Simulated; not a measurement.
Fm XXVI, configuration [Xe] 4f14 5d7. All-electron calculation, Dirac Kohn-Sham, BLYP, spin-unpolarised, spherical densities, finite nucleus; open shells fill j = l - 1/2 first; Fermi nuclear charge, rms radius 5.89 fm (estimated from 0.836 A^(1/3) + 0.57 fm). Program: a radial shooting solver on a logarithmic mesh with Libxc functionals.

Unscreened Slater integrals over Kohn-Sham orbitals (cm^-1). Large and small components are both included.

integral          value
F0(5d5/2,5d5/2)  291440
F2(5d5/2,5d5/2)  154750
F4(5d5/2,5d5/2)  107030
F0(5d5/2,5d3/2)  295250
F2(5d5/2,5d3/2)  156480
G2(5d5/2,5d3/2)  155760
G4(5d5/2,5d3/2)  107760
F0(5d5/2,5p3/2)  301840
F2(5d5/2,5p3/2)  160150
G1(5d5/2,5p3/2)  202660
G3(5d5/2,5p3/2)  129340
F0(5d5/2,5p1/2)  315340
G3(5d5/2,5p1/2)  118640
F0(5d3/2,5d3/2)  299290
F2(5d3/2,5d3/2)  158700
F0(5d3/2,5p3/2)  306240
F2(5d3/2,5p3/2)  163030
G1(5d3/2,5p3/2)  206930
G3(5d3/2,5p3/2)  132320
F0(5d3/2,5p1/2)  320700
G1(5d3/2,5p1/2)  198080
F0(5p3/2,5p3/2)  313940
F2(5p3/2,5p3/2)  168970
F0(5p3/2,5p1/2)  329860
G2(5p3/2,5p1/2)  163120
F0(5p1/2,5p1/2)  350240

Run time: the calculation behind this took 0.14 s (wall time) on one thread (processor not recorded).
